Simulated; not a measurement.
A set of 12 reactions (ligand exchange), with CCSD(T)/CBS values in kJ/mol:

```
                                                                                  reaction      ΔE
                                    `[SH][In]([Br])[Br]` + H–F → `[F][In]([Br])[Br]` + H₂S    46.8
                     `OCB(F)[SiH2]Cl` + `N[SiH2][SiH3]` → `[SiH3][SiH2]N[SiH2]Cl` + `OCBF`  -102.6
                         `F[Si](F)(F)S[Si](F)(F)F` + H₂S → `F[Si](F)(F)S` + `F[Si](F)(F)S`    -4.1
                                       `CC[SiH2]Br` + `N[SiH3]` → `[SiH3]N[SiH2]Br` + `CC`   -73.8
`[AlH2][NH][SiH2][GeH3]` + `C[CH](O)[GaH2]` → `C[CH]([GaH2])O[SiH2][GeH3]` + `[NH2][AlH2]`   -35.2
                                 `OCCC[SiH3]` + `OBN[SiH3]` → `OBN([SiH3])[SiH3]` + `CCCO`   -58.2
              `CC[O][GeH]([CH3])[F]` + `CC(C)(C)N` → `[CH3][GeH]([F])[NH]C(C)(C)C` + `CCO`    23.4
                   `[SiH3]B(Cl)Cl` + `N=[C](O)[GaH2]` → `O/[C]([GaH2])=N/[SiH3]` + `ClBCl`   -79.2
                             `[CH3][GeH]([F])[CH]=O` + HBr → `[CH3][GeH]([F])[Br]` + `C=O`  -112.0
                                             `CB(O)[SiH]1CO1` + H–F → `F[SiH]1CO1` + `CBO`  -158.6
                             `[NH2][GeH2][SiH2]F` + `OBF` → `[NH2][GeH2][O]BF` + `F[SiH3]`   -46.0
                           `CO[SiH2]N[SiH2]F` + `N[SiH3]` → `F[SiH2]N[SiH3]` + `CO[SiH2]N`    -4.9
```

Computed with an electronic-structure code on PBE0-D4/def2-TZVP structures; ΔE is electronic, products minus reactants. CCSD(T)/CBS is the MP2 limit (def2-TZVPP, def2-QZVPP) plus CCSD(T) − MP2 in def2-TZVPP, frozen cores. This one scheme is used for every species. Functionals use def2-TZVPP. B3LYP here is the variant with VWN-RPA as its local correlation; programs differ in this. def2 core potentials past Kr. For Br, Ga, Ge, In outer-core shells are correlated without core-valence functions, which leaves a few kJ/mol of doubt a bond. Scalar relativity is left out up to krypton. One conformer a species, not always the lowest. Close contacts that the SMILES don't draw, and that count in the energies: Ga···O 2.32 Å in `C[CH](O)[GaH2]`; O···Ga 2.40 Å in `C[CH]([GaH2])O[SiH2][GeH3]`.

Q: Give the mean, mean absolute and largest difference (level minus CCSD(T)/CBS, kJ/mol) for: PBE-D4, r2SCAN-D4, B3LYP-D4, ωB97X-V, ωB97M-V, PBE, r2SCAN, PBE0, B3LYP, SCS-MP2/def2-TZVPP, CCSD/def2-TZVPP, MP2/def2-QZVPP, MP2/CBS(def2), CCSD/CBS(def2). (Best estimate.)

A: The calculation gave: 
```csv
level,mean,mean absolute,largest
PBE-D4,8.2,9.0,22.6
r2SCAN-D4,1.5,3.0,-7.7
B3LYP-D4,0.2,3.0,-7.4
ωB97X-V,-0.1,3.1,-12.5
ωB97M-V,-0.8,2.1,-7.2
PBE,8.3,10.6,22.1
r2SCAN,1.5,3.5,-8.8
PBE0,5.4,6.3,14.6
B3LYP,0.4,5.9,-14.3
SCS-MP2/def2-TZVPP,-3.9,4.5,-14.8
CCSD/def2-TZVPP,-1.2,2.0,-6.6
MP2/def2-QZVPP,-2.8,4.1,-8.6
MP2/CBS(def2),-2.4,4.0,8.8
CCSD/CBS(def2),-1.0,1.5,-6.2
```

The largest T1 diagnostic in the set is 0.015, for `C=O` (customary mark 0.02).

CCSD(T)/CBS is a level of theory with its own doubt, and the functionals carry their triple-zeta basis error, so these figures describe this set and don't rank the functionals.

Wall times of runs on species here (2 to 22 atoms): PBE-D4/def2-TZVPP single point (44 runs), 0.2 to 8.5 s each on 2 to 6 threads, plus one NVIDIA H100 GPU for 5 of the runs; r2SCAN-D4/def2-TZVPP single point (44 runs), 0.45 to 12 s each on 2 to 6 threads, plus one NVIDIA H100 GPU for 5 of the runs; B97M-V/def2-TZVPP single point (35 runs), 0.45 to 16 s each on 2 to 6 threads, plus one NVIDIA H100 GPU for 3 of the runs; CCSD(T)/def2-QZVPP single point (14 runs), 0.75 s to 4.8 min each on 2 to 4 threads, plus one NVIDIA H100 GPU for 5 of the runs; PBE0-D4/def2-TZVP relaxation (44 runs), 0.6 to 89 s each on 2 to 6 threads, plus one NVIDIA H100 GPU for 8 of the runs; PBE0-D4/def2-TZVP vibrational analysis (32 runs), 1.2 s to 6.3 min each on 2 to 4 threads, plus one NVIDIA H100 GPU for 3 of the runs. They ran on various AMD EPYC, Arm Neoverse and Intel Xeon processors (where recorded). Some hosts and some GPUs were shared with other jobs. The program was a development build.
